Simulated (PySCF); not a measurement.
Computed vibrations of [Ra(H2O)6]2+

[Ra(H2O)6]2+ (singlet). PySCF 2.14.0, RKS PBE, Ra CRENBL with ECP78, O def2-SVP, H def2-SVP; non-relativistic Hamiltonian with scalar-relativistic core potentials where named; density fitting; no spin-orbit coupling. Central differences of gradients.

```xyz
19

Ra    0.0000    0.0000    0.0000
O     0.0070    0.0000    2.8343
H     0.5570    0.5330    3.4437
H    -0.5399   -0.5330    3.4464
O    -0.0070    0.0000   -2.8343
H     0.5373   -0.5357   -3.4464
H    -0.5543    0.5357   -3.4437
O     2.8302   -0.0070   -0.0070
H     3.4391   -0.5505    0.5335
H     3.4391    0.5335   -0.5505
O     0.0070    2.8343    0.0000
H     0.5570    3.4437    0.5330
H    -0.5399    3.4464   -0.5330
O    -2.8302    0.0070    0.0070
H    -3.4364    0.5505    0.5505
H    -3.4418   -0.5335   -0.5335
O    -0.0070   -2.8343    0.0000
H    -0.5543   -3.4437    0.5357
H     0.5373   -3.4464   -0.5357
```

Run from Python with OMP_NUM_THREADS=4. Where DIIS fails, smearing, a level shift and second-order steps follow.
It took 4.7 min on 4 threads of Arm Neoverse V1, on a shared host.

Problem. What are the harmonic wavenumbers and infrared intensities?

Solution. Negative numbers are unstable modes, those under 60 cm⁻¹ near the noise; a finer grid moves soft modes by up to 10 cm⁻¹. The run didn't use the full symmetry, so degenerate modes split by noise.
```json
{"cm⁻¹": "-149", "km/mol": "–"}
{"cm⁻¹": "-98", "km/mol": "–"}
{"cm⁻¹": "-98", "km/mol": "–"}
{"cm⁻¹": "10", "km/mol": "0.0"}
{"cm⁻¹": "30", "km/mol": "0.6"}
{"cm⁻¹": "30", "km/mol": "0.7"}
{"cm⁻¹": "35", "km/mol": "5.5"}
{"cm⁻¹": "36", "km/mol": "5.0"}
{"cm⁻¹": "36", "km/mol": "5.0"}
{"cm⁻¹": "51", "km/mol": "0.0"}
{"cm⁻¹": "51", "km/mol": "0.0"}
{"cm⁻¹": "53", "km/mol": "0.3"}
{"cm⁻¹": "119", "km/mol": "0.0"}
{"cm⁻¹": "153", "km/mol": "0.0"}
{"cm⁻¹": "194", "km/mol": "0.0"}
{"cm⁻¹": "204", "km/mol": "0.0"}
{"cm⁻¹": "206", "km/mol": "2.4"}
{"cm⁻¹": "206", "km/mol": "2.4"}
{"cm⁻¹": "208", "km/mol": "2.1"}
{"cm⁻¹": "209", "km/mol": "0.0"}
{"cm⁻¹": "221", "km/mol": "0.0"}
{"cm⁻¹": "351", "km/mol": "0.0"}
{"cm⁻¹": "360", "km/mol": "0.2"}
{"cm⁻¹": "360", "km/mol": "0.2"}
{"cm⁻¹": "385", "km/mol": "2.3"}
{"cm⁻¹": "385", "km/mol": "2.2"}
{"cm⁻¹": "394", "km/mol": "0.0"}
{"cm⁻¹": "412", "km/mol": "196.4"}
{"cm⁻¹": "424", "km/mol": "606.6"}
{"cm⁻¹": "424", "km/mol": "605.6"}
{"cm⁻¹": "438", "km/mol": "499.5"}
{"cm⁻¹": "444", "km/mol": "94.0"}
{"cm⁻¹": "444", "km/mol": "95.2"}
{"cm⁻¹": "1618", "km/mol": "139.3"}
{"cm⁻¹": "1619", "km/mol": "0.0"}
{"cm⁻¹": "1621", "km/mol": "0.0"}
{"cm⁻¹": "1624", "km/mol": "141.4"}
{"cm⁻¹": "1624", "km/mol": "141.4"}
{"cm⁻¹": "1629", "km/mol": "0.0"}
{"cm⁻¹": "3671", "km/mol": "196.9"}
{"cm⁻¹": "3671", "km/mol": "0.0"}
{"cm⁻¹": "3672", "km/mol": "0.0"}
{"cm⁻¹": "3674", "km/mol": "191.0"}
{"cm⁻¹": "3674", "km/mol": "191.0"}
{"cm⁻¹": "3676", "km/mol": "0.0"}
{"cm⁻¹": "3743", "km/mol": "176.2"}
{"cm⁻¹": "3743", "km/mol": "175.8"}
{"cm⁻¹": "3743", "km/mol": "0.0"}
{"cm⁻¹": "3744", "km/mol": "94.6"}
{"cm⁻¹": "3744", "km/mol": "95.0"}
{"cm⁻¹": "3744", "km/mol": "270.0"}
```

Problem. Is this a minimum?

Solution. No: 3 unstable; the lowest moves the atoms so:
```
Ra   0.00  0.00  0.00
O    0.00  0.00  0.00
H    0.23 -0.24  0.00
H   -0.23  0.24  0.00
O    0.00  0.00  0.00
H    0.23  0.24  0.00
H   -0.23 -0.24  0.00
O    0.00  0.00  0.00
H    0.00 -0.12 -0.12
H    0.00  0.12  0.12
O    0.00  0.00  0.00
H   -0.23  0.00  0.24
H    0.23  0.00 -0.24
O    0.00  0.00  0.00
H    0.00  0.12 -0.12
H    0.00 -0.12  0.12
O    0.00  0.00  0.00
H    0.23  0.00  0.24
H   -0.23  0.00 -0.24
```
